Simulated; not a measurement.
Initial-state core-level shifts of the protactinium ion Pa+ when its valence configuration changes from [Rn] 5f2 7s2. All-electron calculation, scalar-relativistic Kohn-Sham, PBE, spin-polarised, spherical densities, finite nucleus; open shells are filled with parallel spins first (spin-orbit coupling, left out, can overturn this in heavy ions); Fermi nuclear charge, rms radius 5.6995 fm. Program: a radial shooting solver on a logarithmic mesh with Libxc functionals. Shifts are changes of the shell-averaged eigenvalues in eV (positive: less bound); the change of the density at the nucleus, which sets a Mossbauer isomer shift, is in e/bohr^3, on a base of 6.298e+06.

| valence | 2s | 3d | 4f | 6p | density at nucleus |
|---|---|---|---|---|---|
| 5f1 7s2 7p1 | -7.705 | -8.015 | -7.969 | -4.842 | +160.5 |
| 5f1.5 6d0.5 7s2 | -2.310 | -2.466 | -2.458 | -1.118 | +54.7 |
| 5f2 6d2 | +2.662 | +2.619 | +2.595 | +2.520 | -357.0 |
| 5f2 7s1 7p1 | -1.239 | -1.242 | -1.242 | -1.145 | -164.4 |
| 5f2 6d1 7s1 | +1.395 | +1.369 | +1.356 | +1.333 | -179.3 |
| 5f0.5 6d0.5 7s2 7p1 | -10.307 | -10.806 | -10.737 | -5.999 | +223.9 |
| 5f4 | +8.816 | +9.200 | +9.203 | +5.679 | -457.6 |
| 5f3 7s1 | +5.238 | +5.465 | +5.456 | +3.304 | -257.4 |
| 5f1.5 6d2 7p0.5 | -0.722 | -0.907 | -0.924 | +0.277 | -320.0 |

Run times: 10 timed runs behind this took 0.53 to 0.89 s of wall time each (median 0.83 s), on one thread (processor not recorded).
